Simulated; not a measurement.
Reactions of CH₅AlFNO, SMILES `N[CH](F)[AlH][OH]`.

Isolated molecules relaxed with PBE0-D4/def2-TZVP; ΔE leaves out vibrations. CCSD(T)/CBS is the MP2 limit (def2-TZVPP, def2-QZVPP) plus CCSD(T) − MP2 in def2-TZVPP, frozen cores. This one scheme is used for every species. Functionals use def2-TZVPP. Elements past krypton have def2 core potentials. For I, Se outer-core shells are correlated without core-valence functions, which leaves a few kJ/mol of doubt a bond. Scalar relativity is left out up to krypton. One conformer a species, not always the lowest.

| reaction | ωB97X-V (kcal/mol) | CCSD(T)/CBS(def2) (kcal/mol) |
| --- | --- | --- |
| `N[CH](F)[AlH][OH]` + H₂S → `[OH][AlH][SH]` + `NCF` | -34.3 | -35.1 |
| `N[CH](F)[AlH][OH]` + HI → `[OH][AlH][I]` + `NCF` | -44.5 | -46.0 |
| `N[CH](F)[AlH][OH]` + H₂Se → `NC(F)[SeH]` + `[OH][AlH2]` | 7.2 | 7.1 |
| `N[CH](F)[AlH][OH]` + `BO` → `B[O][AlH][OH]` + `NCF` | -40.1 | -40.8 |

Largest T1 diagnostic: 0.014, for `BO`.

Wall-clock times of runs on species here: PBE0-D4/def2-TZVP vibrational analysis (10 runs), 2.9 s to 2.4 min each. They ran on 2 threads of various AMD EPYC, Arm Neoverse and Intel Xeon processors (where recorded). Some shared hosts; development build.
